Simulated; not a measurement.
Isolated molecules relaxed with PBE0-D4/def2-TZVP; ΔE leaves out vibrations. CBS: MP2 limit from def2 TZ/QZ plus the TZ coupled-cluster correction, frozen cores. DFT in def2-TZVPP. B3LYP here is the variant with VWN-RPA as its local correlation; programs differ in this. One conformer a species, not always the lowest.

Consider the redistribution: `C=C[Si](N)(N)Cl` + `CB(O)CO` → `C=C[Si](N)(O)Cl` + `CB(O)CN`.

| level | ΔE (kcal/mol) | difference from CCSD(T)/CBS |
| --- | --- | --- |
| PBE-D4 | -12.1 | 1.1 |
| B3LYP-D4 | -12.5 | 0.7 |
| B2PLYP | -13.2 | 0.0 |
| PBE | -12.2 | 1.0 |
| PBE0 | -12.7 | 0.5 |
| B3LYP | -12.7 | 0.5 |
| CCSD/def2-TZVPP | -13.6 | -0.4 |
| HF/def2-QZVPP | -13.8 | -0.6 |
| MP2/CBS(def2) | -13.7 | -0.5 |
| CCSD/CBS(def2) | -13.3 | -0.1 |
| CCSD(T)/CBS | -13.2 | 0 |

Largest T1 diagnostic among the species: 0.012.

CCSD(T)/CBS has its own doubt, a few kJ/mol and more with outer-core shells, so smaller differences from it don't rank the levels.

Wall-clock times of runs on species here: CCSD(T)/def2-TZVPP single point (4 runs), 5.5 s to 3.2 min each. They ran on 2 to 4 threads of AMD EPYC 7R13 or Arm Neoverse V1, plus one NVIDIA H100 GPU for 2 of the runs. Shared hosts and GPUs; development build.
